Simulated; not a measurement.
A nudged elastic band was laid between two geometries of Cl3GaH2 (6 atoms, charge 0, multiplicity 1).

Theory: RKS PBE-D4/def2-SVP.

```json
{"movable images": "5", "climbing image": "yes", "spring": "5.0 eV/Å²", "optimiser": "quadratic models (default)", "start path": "through a guess of the saddle point", "force threshold": "0.03 eV/Å", "iteration limit": "60", "end points": "relaxed"}
```

Initial state:

```xyz
6
Properties=species:S:1:pos:R:3
Ga -0.174 0.608 -0.571
H 1.359 0.583 -0.880
Cl -1.595 -0.439 -1.825
Cl -1.041 2.112 0.722
H 1.368 -1.485 1.190
Cl 0.084 -1.379 1.363
```

Final state:

```xyz
6
Properties=species:S:1:pos:R:3
Ga -0.799 0.070 0.104
H 1.727 0.124 -0.501
Cl -1.267 -0.454 -1.919
Cl -0.707 2.136 0.665
H 1.712 -0.420 0.047
Cl -0.665 -1.456 1.604
```

(1) Which bonds break or form, and what moves?

(2) Give the energies along the band, and the barrier.

(3) What is the geometry of the highest image?

(4) What are the harmonic wavenumbers there?

The band took 7 iterations and of the order of 2.3 core-minutes.

Answers

(1) Bonds broken: Ga1–H2, H5–Cl6. Bonds formed: H2–H5. Cl3GaH2 becomes Cl3Ga + H2.

(2) It converged. The highest image is number 3 of 0 to 6, 10.3 kcal/mol above the first end and 25.0 kcal/mol above the last; the last end lies 14.7 kcal/mol below the first. A vibrational analysis at the climbing image gives one clearly imaginary mode, 776i cm⁻¹: a first-order saddle point. The orbitals stay closed-shell, which can raise the energy where a bond breaks towards radicals; this wasn't checked here.

```tsv
image	path coordinate (Å)	energy (kcal/mol)	Ga1–H2 (Å)	H5–Cl6 (Å)	H2–H5 (Å)
0	0.00	0.0	1.56	1.30	2.93
1	0.49	1.0	1.57	1.30	2.27
2	0.98	4.1	1.59	1.33	1.68
3	1.47	10.3	1.70	1.55	1.13
4	1.95	-2.7	1.97	2.00	0.84
5	2.43	-13.1	2.30	2.49	0.78
6	2.90	-14.7	2.60	3.02	0.77
```

(3) 
```xyz
6
Properties=species:S:1:pos:R:3:forces:R:3
Ga -0.324 0.336 -0.266 0.00 0.00 0.00
H 1.356 0.064 -0.360 0.00 0.00 0.00
Cl -1.429 -0.469 -1.920 0.00 0.00 0.00
Cl -0.855 2.171 0.711 0.00 0.00 0.00
H 1.126 -0.692 0.449 0.00 0.00 0.00
Cl 0.126 -1.410 1.387 0.00 0.00 0.00
```

(4) 776i, 92, 112, 146, 378, 388, 402, 455, 975, 1001, 1385, 1682 cm⁻¹.

Run time: 70 s on 2 threads of Arm Neoverse V1, on a shared host, peak memory 0.15 GiB.
